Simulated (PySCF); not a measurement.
Atoms are numbered as in `[F:1][c:2]1[cH:3][cH:4][cH:5][n:6][cH:7]1` (H(Xn): hydrogen on atom n).

Theoretical values (PySCF 2.14): coordinates at the PBE0-D3(BJ)/def2-SVP level, GIAO PBE0/pcSseg-1 shieldings. Single conformer, relativity neglected, in vacuum.

Scale: ¹³C and ¹H against TMS; ¹⁹F against CFCl3; NH3 for ¹⁵N (reference shieldings calculated alike).

| atoms | nucleus | count | δ (ppm) |
| --- | --- | --- | --- |
| C4 | ¹³C | 1 | ? |
| H(C3) | ¹H | 1 | 7.38 |
| H(C7) | ¹H | 1 | 8.70 |
| F1 | ¹⁹F | 1 | -126.3 |
| C3 | ¹³C | 1 | 127.1 |
| C2 | ¹³C | 1 | 166.3 |
| N6 | ¹⁵N | 1 | ? |
| C5 | ¹³C | 1 | 150.7 |
| H(C4) | ¹H | 1 | ? |
| C7 | ¹³C | 1 | 144.2 |
| H(C5) | ¹H | 1 | 8.60 |

Task: Fill in the missing shifts.

Result: 
- C4: 129.1 ppm, aromatic CH; the aromatic region
- H(C4): 7.24 ppm, hydrogen on an aromatic CH; ring-current deshielding
- N6: 371.8 ppm, pyridine-type ring nitrogen

Shifts are as computed. Against solution values, carbons near 30 ppm lie about +2 ppm off and those near 130 ppm about +4 ppm. Of 246 compounds with measured shifts, 49 miss one by over three times the rms of a fit or turn the order of signals round; such compounds aren't used in these exercises. Unscaled 19F shifts against computed CFCl3 carry errors that often reach 10 to 50 ppm. Experimental scales use liquid or dissolved standards, which lie at an offset from isolated NH3 (liquid NH3: subtract about 20 ppm). Unscaled 15N shifts of sp2 nitrogen come out 20 to 40 ppm too high even then.

Cost: the PBE0/pcSseg-1 NMR shielding run behind this (11 atoms in its input) needed 14 s on one thread (processor not recorded).
